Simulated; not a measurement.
C₃H₄BrF (`FC1(Br)CC1`). The species carries charge 0 and has multiplicity 1.

```
atom   x (Å)   y (Å)   z (Å)
  F1   1.471  -0.117   1.193
  C2   0.255  -0.318   0.640
 Br3  -0.781  -1.536   1.688
  C4   0.168  -0.339  -0.833
  C5  -0.390   0.827  -0.031
  H6   1.097  -0.178  -1.366
  H7  -0.528  -1.023  -1.299
  H8  -1.464   0.931   0.045
  H9   0.172   1.752  -0.037
```

Problem. What are the harmonic wavenumbers in cm⁻¹ at PBE0-D4/def2-TZVP (finite differences of forces, unscaled)? (Estimate.)

Solution. Computed: 261, 285, 324, 467, 514, 756, 844, 903, 991, 1029, 1053, 1087, 1179, 1209, 1340, 1439, 1494, 3162, 3163, 3251, 3263.

Problem. Is this a minimum?

Solution. Yes, all 21 modes are real.

Problem. Give the ideal-gas thermochemistry at 298.15 K and 1 bar (rigid rotor, harmonic oscillator; point group Cs, symmetry number 1).

Solution. Zero-point energy 167.6 kJ/mol; H(298) − E = 183.1 kJ/mol; entropy 311.7 J/(mol·K), of which translation 170.4, rotation 112.7, vibration 28.6; G(298) − E = 90.2 kJ/mol.

Problem. Rotational constants (cm⁻¹)?

Solution. 0.2073, 0.07321, 0.06225.

Wall-clock times of runs on this molecule (9 atoms): PBE0-D4/def2-TZVP relaxation, 8.5 s; PBE0-D4/def2-TZVP vibrational analysis, 48 s. They ran on 4 threads of AMD EPYC 9R45. The hosts were shared with other jobs. The program was a development build.
